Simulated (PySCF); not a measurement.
[La(Cp)]2+ at several levels of theory

Computed with PySCF 2.14.0 (density fitting, no spin-orbit coupling) at the geometry relaxed with PBE0:

```xyz
11
[La(Cp)]2+ (singlet)
La    0.0000    0.0000   -0.7463
C     1.2096    0.0000    1.6205
C     0.3738    1.1504    1.6205
C    -0.9786    0.7110    1.6205
C    -0.9786   -0.7110    1.6205
C     0.3738   -1.1504    1.6205
H     2.3030    0.0000    1.6809
H     0.7117    2.1903    1.6809
H    -1.8632    1.3537    1.6809
H    -1.8632   -1.3537    1.6809
H     0.7117   -2.1903    1.6809
```

```
level                                                 basis    state  HOMO (eV)  gap (eV)  charge on La1 (e)  population of f-type functions on La1 (polarisation alone where 4f lies in the core)  dipole about the centre of mass (D)  largest force component (eV/Å)
 PBE0     La lcecp-1-SVP with ECP46, C def2-SVP, H def2-SVP  singlet     -16.74      4.67               1.59                                                                                  0.03                                 3.79                            0.00
   HF                                              the same  singlet     -18.39      9.74               1.77                                                                                  0.03                                 4.84                            1.14
 PBE0  La lcecp-1-TZVP with ECP46, C def2-TZVP, H def2-TZVP  singlet     -16.57      4.64               1.76                                                                                  0.04                                 3.65                            0.35
```

In the lcecp rows the 4f levels are missing from HOMO and gap, and the state counts the valence alone.

Charges are Mulliken's, which hang on the basis. The relaxation used the grid (50, 194), these runs (75, 302) or, all-electron (x2c bases, spin-free X2C Hamiltonian), (99, 590).

(1) What does TPSS with La lcecp-1-SVP with ECP46, C def2-SVP, H def2-SVP give here?

## Answers

(1) state singlet, HOMO (eV) -15.75, gap (eV) 2.99, charge on La1 (e) 1.54, population of f-type functions on La1 (polarisation alone where 4f lies in the core) 0.03, dipole about the centre of mass (D) 3.54, largest force component (eV/Å) 0.41. Time: 16 s on 2 threads of Arm Neoverse V1, on a shared host, from an already converged density.
